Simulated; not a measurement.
Computed with an electronic-structure code on PBE0-D4/def2-TZVP structures; ΔE is electronic, products minus reactants. CCSD(T)/CBS is the MP2 limit (def2-TZVPP, def2-QZVPP) plus CCSD(T) − MP2 in def2-TZVPP, frozen cores. Functionals use def2-TZVPP. One conformer a species, not always the lowest. Close contacts that the SMILES don't draw, and that count in the energies: S···Al 2.54 Å in `[AlH2][O]CS`; S···Al 2.50 Å in `[AlH2][O]CS[SiH3]`.

Consider the ligand exchange at the Si–C bond: `O=C=C=C[SiH3]` + `[AlH2][O]CS` → `[AlH2][O]CS[SiH3]` + `C=C=C=O`.

| level | ΔE (kJ/mol) |
| --- | --- |
| PBE | -52.3 |
| SCS-MP2/def2-TZVPP | -53.7 |
| SCS-MP2/def2-QZVPP | -55.8 |
| HF/CBS(def2) | -50.5 |

Task: What does CCSD(T)/CBS give? (An estimate is asked.)

Result: the program gave: -57.4 kJ/mol. The listed levels differ from it by 5.1, 3.7, 1.6, 6.9 kJ/mol.

Largest T1 diagnostic among the species: 0.018.

In def2-TZVPP, CCSD(T) changes the Hartree–Fock value by −3.0 kJ/mol (the triples alone add −1.4 kJ/mol) and MP2 changes it by −6.4 kJ/mol. The D4 term adds −7.6 kJ/mol with B3LYP and −4.1 kJ/mol with PBE0; it sums over pairs of atoms, weighted by their polarisabilities, and B3LYP, whose exchange is more repulsive, gets the larger term.

B3LYP here is the variant with VWN-RPA as its local correlation; programs differ in this.

CCSD(T)/CBS has its own doubt, a few kJ/mol and more with outer-core shells, so smaller differences from it don't rank the levels.

Wall-clock times of runs on species here (6 to 12 atoms): PBE0-D4/def2-TZVPP single point (4 runs), 1.2 to 4.9 s each on 2 to 4 threads; PBE0-D4/def2-TZVP vibrational analysis (3 runs), 38 s to 3.9 min each on 2 threads. They ran on various AMD EPYC and Arm Neoverse processors. The hosts were shared, so the times are rough. The program was a development build.
